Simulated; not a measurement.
Reactions of `C[CH2][AlH][OH]`.

Calculated with an electronic-structure code (gas phase, PBE0-D4/def2-TZVP geometries, no zero-point term in ΔE). CCSD(T)/CBS adds triple-zeta CCSD(T) − MP2 to the extrapolated MP2 energy (def2 sets, frozen cores). This one scheme is used for every species. Functionals use def2-TZVPP. def2 core potentials past Kr. For Ge, I, Se, Te outer-core shells are correlated without core-valence functions, which leaves a few kJ/mol of doubt a bond. Scalar relativity is left out up to krypton. One conformer a species, not always the lowest. Close contacts that the SMILES don't draw, and that count in the energies: F···Al 2.04 Å in `[OH][AlH][S]BF`.

| reaction | r2SCAN-D4 (kJ/mol) |
| --- | --- |
| `C[CH2][AlH][OH]` + HI → `[OH][AlH][I]` + `CC` | -176 |
| `C[CH2][AlH][OH]` → `[OH][AlH2]` + `C=C` | 146 |
| `C[CH2][AlH][OH]` + `C=C(S)OC` → `C=[C](S)[AlH][OH]` + `CCOC` | -4 |
| `C[CH2][AlH][OH]` + `[SiH3]C(Cl)[TeH]` → `C[CH2][AlH][TeH]` + `OC([SiH3])Cl` | 48 |
| `C[CH2][AlH][OH]` + `FBS` → `[OH][AlH][S]BF` + `CC` | -145 |
| `C[CH2][AlH][OH]` + `O[Si]S` → `C[CH2][AlH][SH]` + `O[Si]O` | -37 |
| `C[CH2][AlH][OH]` + `CC(=O)O[SiH3]` → `C[CH2][Al]([CH3])[OH]` + `O=CO[SiH3]` | -13 |
| `C[CH2][AlH][OH]` + `B[SeH]` → `[OH][AlH][BH][SeH]` + `CC` | -2 |
| `C[CH2][AlH][OH]` + `B[CH2][GeH2][Cl]` → `C[CH2][Al]([OH])[Cl]` + `B[CH2][GeH3]` | -105 |
| `C[CH2][AlH][OH]` + `FC(I)[SiH2]Cl` → `C[CH2][Al]([OH])[F]` + `Cl[SiH2]CI` | -300 |

**Question.** Give the CCSD(T)/CBS values in the same order. (Best estimate.)

**Answer.** Computed: -176, 134, -10, 63, -145, -39, -14, -3, -103, -313 kJ/mol.

Largest T1 diagnostic: 0.016, for `O=CO[SiH3]`.

Wall times of runs on species here (2 to 14 atoms): PBE0-D4/def2-TZVPP single point (28 runs), 0.35 to 8.5 s each; r2SCAN-D4/def2-TZVPP single point (28 runs), 0.8 to 14 s each; PBE0-D4/def2-TZVP relaxation (28 runs), 2 to 83 s each; CCSD(T)/def2-TZVPP single point (28 runs), 0.8 s to 4.2 min each; PBE0-D4/def2-TZVP vibrational analysis (24 runs), 3.6 s to 11 min each. They ran on 2 to 4 threads of various AMD EPYC, Arm Neoverse and Intel Xeon processors (where recorded). Some hosts were shared with other jobs. The program was a development build.
